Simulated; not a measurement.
One change: `F[SiH]([SiH3])OC=S` becomes `F[SiH]([SiH3])O[SiH3]`.

PBE0-D4/def2-TZVP geometries, multiplicity 1. Each molecule was computed in one conformer, which needn't be the lowest.

| property | `F[SiH]([SiH3])OC=S` |
| --- | --- |
| LUMO energy (ωB97M-V/def2-TZVPP) / eV | 0.19 |
| LUMO energy (B3LYP/def2-TZVPP) / eV | -2.16 |
| size of the dipole moment (ωB97M-V/def2-TZVPP) / D | 3.26 |
| HOMO energy (PBE0/def2-TZVPP) / eV | -6.88 |
| HOMO–LUMO gap (PBE/def2-TZVPP) / eV | 2.78 |
| ideal-gas entropy at 298 K and 1 bar (rigid rotor, harmonic PBE0-D4/def2-TZVP) / J/(mol·K) | 408 |

**Question.** Give the same properties after the change, and the shifts. (Estimate.)

**Answer.** The calculation gave: 
```json
{"property": "LUMO energy (ωB97M-V/def2-TZVPP) / eV", "`F[SiH]([SiH3])O[SiH3]`": "1.28", "shift": "1.09"}
{"property": "LUMO energy (B3LYP/def2-TZVPP) / eV", "`F[SiH]([SiH3])O[SiH3]`": "-0.63", "shift": "1.53"}
{"property": "size of the dipole moment (ωB97M-V/def2-TZVPP) / D", "`F[SiH]([SiH3])O[SiH3]`": "1.21", "shift": "-2.05"}
{"property": "HOMO energy (PBE0/def2-TZVPP) / eV", "`F[SiH]([SiH3])O[SiH3]`": "-8.12", "shift": "-1.24"}
{"property": "HOMO–LUMO gap (PBE/def2-TZVPP) / eV", "`F[SiH]([SiH3])O[SiH3]`": "5.59", "shift": "2.81"}
{"property": "ideal-gas entropy at 298 K and 1 bar (rigid rotor, harmonic PBE0-D4/def2-TZVP) / J/(mol·K)", "`F[SiH]([SiH3])O[SiH3]`": "411", "shift": "3"}
```

With PBE0 the HOMO falls by 1.24 eV and the LUMO rises by 1.51 eV, so the gap widens by about 2.75 eV. PBE moves the HOMO by -1.23 eV and ωB97M-V by -1.12 eV. The zero-point energy changes by 22.2 kJ/mol with +3 modes. Dipoles are sizes alone; their direction can turn. Modes under 60 cm⁻¹, often nearly free rotors, make the harmonic entropy too high.

B3LYP here is the variant with VWN-RPA as its local correlation; programs differ in this.

Wall times of runs on species here (11 to 12 atoms): PBE0-D4/def2-TZVPP single point (2 runs), 4.3 to 5 s each; B97M-V/def2-TZVPP single point (2 runs), 12 to 15 s each; wB97M-V/def2-TZVPP single point (2 runs), 17 to 18 s each; PBE0-D4/def2-TZVP relaxation (2 runs), 78 s to 4.7 min each; PBE0-D4/def2-TZVP vibrational analysis (2 runs), 3.5 to 4.2 min each. They ran on 4 threads of Arm Neoverse V1. The hosts were shared, so the times are rough. The program was a development build.
